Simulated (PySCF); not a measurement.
# Core binding energy against partial charge

C₅H₁₂Si.
Z-matrix (Å and degrees, PBE0-D3(BJ)/def2-SVP geometry), rows numbered from 1:
```
C 
C   1  1.4989
C   2  1.5071  1  116.69
C   2  1.3438  1  121.42  3   179.78
C   4  1.4953  2  125.89  1   178.43
Si  5  1.8939  4  110.88  2   -94.59
H   1  1.1037  2  111.02  3   -58.76
H   1  1.1037  2  111.02  3    59.28
H   1  1.0993  2  111.99  3  -179.75
H   3  1.1030  2  111.61  1   118.55
H   3  1.0991  2  111.52  1    -1.48
H   3  1.1021  2  111.80  1  -121.76
H   4  1.0963  2  117.95  1     1.00
H   5  1.1027  4  111.15  2   145.70
H   5  1.1021  4  112.15  2    26.25
H   6  1.4976  5  110.96  4  -178.62
H   6  1.4951  5  110.08  4   -58.53
H   6  1.4950  5  110.14  4    61.08
```

Binding energies: PySCF, delta-SCF UKS SCAN, pcX-2 on the ionised atom, pcseg-1 elsewhere, spin-free X2C. Charges: PBE0/pcSseg-1 ground-state density, for the ionised atom.

```json
{"atom": "C4", "environment": "alkene CH carbon", "C 1s (eV)": "289.77", "Mulliken (e)": "-0.124", "IAO (e)": "-0.173", "Hirshfeld (e)": "-0.063", "ESP (e)": "-0.509"}
{"atom": "C2", "environment": "fully substituted alkene carbon", "C 1s (eV)": "289.97", "Mulliken (e)": "-0.406", "IAO (e)": "+0.009", "Hirshfeld (e)": "+0.006", "ESP (e)": "+0.411"}
{"atom": "C5", "environment": "sp3 carbon bound to silicon", "C 1s (eV)": "290.17", "Mulliken (e)": "-0.471", "IAO (e)": "-0.534", "Hirshfeld (e)": "-0.153", "ESP (e)": "-0.142"}
{"atom": "C1", "environment": "allylic carbon", "C 1s (eV)": "290.53", "Mulliken (e)": "-0.168", "IAO (e)": "-0.409", "Hirshfeld (e)": "-0.117", "ESP (e)": "-0.647"}
{"atom": "C3", "environment": "allylic carbon", "C 1s (eV)": "290.55", "Mulliken (e)": "-0.209", "IAO (e)": "-0.423", "Hirshfeld (e)": "-0.115", "ESP (e)": "-0.491"}
```

Task: How well does each charge scheme correlate with the binding energies over these sites?

Result: Mulliken: r = 0.14, slope 0.3 eV per e; ESP: r = -0.44, slope -0.4 eV per e; Hirshfeld: r = -0.58, slope -3.2 eV per e; IAO: r = -0.65, slope -1.0 eV per e. On 5 points no scheme stands out.

Task: The point-charge model writes a binding energy as kq + V + constant, with V the potential of the other atoms' charges at the site. What does it give with the IAO charges?

Result: V = Σ 14.40 eV Å × q/r over all other atoms: -0.39 eV at C4, -3.70 eV at C2, +5.64 eV at C5, +4.80 eV at C1, +4.81 eV at C3. Fitting binding energy − V to q gives k = 17.4 eV per e and leaves an rms residual of 0.34 eV, against 0.23 eV for the fit on q alone. The model has no term for differences in relaxation between sites.

One conformer (not necessarily the lowest) at the PBE0-D3(BJ)/def2-SVP geometry, without solvent, vibrations or thermal averaging.

Of two timed runs behind this (inputs of 18 atoms), the shorter took 20 s of wall time and the longer 1.7 min, on one thread (processor not recorded). Of these: PBE0/pcSseg-1 NMR shielding, 20 s.
